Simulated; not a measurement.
Reaction (ligand exchange at the Si–C bond): `O[SiH2]/C=C\[SiH2]O` + H₂Te → `O[SiH2][TeH]` + `C=C[SiH2]O`

Calculated with an electronic-structure code (gas phase, PBE0-D4/def2-TZVP geometries, no zero-point term in ΔE). CCSD(T)/CBS is the MP2 limit (def2-TZVPP, def2-QZVPP) plus CCSD(T) − MP2 in def2-TZVPP, frozen cores. def2 core potentials past Kr. For Te outer-core shells are correlated without core-valence functions, which leaves a few kJ/mol of doubt a bond. One conformer a species, not always the lowest.

| species | CCSD/def2-TZVPP energy (Eh) |
| --- | --- |
| `O[SiH2]/C=C\[SiH2]O` | -809.28844 |
| H₂Te | -268.62036 |
| `O[SiH2][TeH]` | -634.07191 |
| `C=C[SiH2]O` | -443.85637 |

**Question.** Work out ΔE.

**Answer.** ΔE = (-634.07191) + (-443.85637) − (-809.28844) − (-268.62036) = -0.01948 Eh = -51.1 kJ/mol. CCSD(T)/CBS gives -57.1 kJ/mol.

Largest T1 diagnostic among the species: 0.012.

In def2-TZVPP, CCSD(T) changes the Hartree–Fock value by +15.5 kJ/mol (the triples alone add +2.0 kJ/mol) and MP2 changes it by +8.3 kJ/mol. The D4 term adds +8.5 kJ/mol with B3LYP and +5.0 kJ/mol with PBE0; it sums over pairs of atoms, weighted by their polarisabilities, and B3LYP, whose exchange is more repulsive, gets the larger term.

B3LYP here is the variant with VWN-RPA as its local correlation; programs differ in this.

Wall-clock times of runs on species here (3 to 10 atoms): CCSD(T)/def2-QZVPP single point, 3 s; PBE0-D4/def2-TZVP vibrational analysis (3 runs), 1.5 s to 4 min each. They ran on 2 threads of Arm Neoverse V1 (where recorded). Some hosts were shared, so the times are rough. The program was a development build.
